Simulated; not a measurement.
Isolated molecules relaxed with PBE0-D4/def2-TZVP; ΔE leaves out vibrations. CBS: MP2 limit from def2 TZ/QZ plus the TZ coupled-cluster correction, frozen cores. This one scheme is used for every species. DFT in def2-TZVPP. Scalar relativity is left out up to krypton. Each species was taken in one conformer, which may not be the lowest.

`[NH2][Zn][SiH2]F` + `[AlH2][SH]` → `F[SiH2][S][AlH2]` + `[NH2][ZnH]`  (cleavage of the Si–Zn bond)

| species | LDA (SPW92) energy (Eh) |
| --- | --- |
| `[NH2][Zn][SiH2]F` | -2220.88018 |
| `[AlH2][SH]` | -640.01080 |
| `F[SiH2][S][AlH2]` | -1028.30365 |
| `[NH2][ZnH]` | -1832.60742 |

Work out ΔE.

ΔE = (-1028.30365) + (-1832.60742) − (-2220.88018) − (-640.01080) = -0.02009 Eh = -52.7 kJ/mol. CCSD(T)/CBS gives -57.8 kJ/mol.

Largest T1 diagnostic among the species: 0.016.

At CCSD(T), def2-SVP lies +11.3 kJ/mol from the extrapolated value and def2-TZVPP −1.5 kJ/mol. From PBE to PBE0 (25 % exact exchange), in def2-TZVPP and without D4, ΔE moves by −5.4 kJ/mol.

Wall times of runs on species here: PBE0-D4/def2-TZVP vibrational analysis (4 runs), 24 s to 2.2 min each. They ran on 2 to 4 threads of Arm Neoverse V1 or Arm Neoverse V2 (where recorded). Some shared hosts; development build.
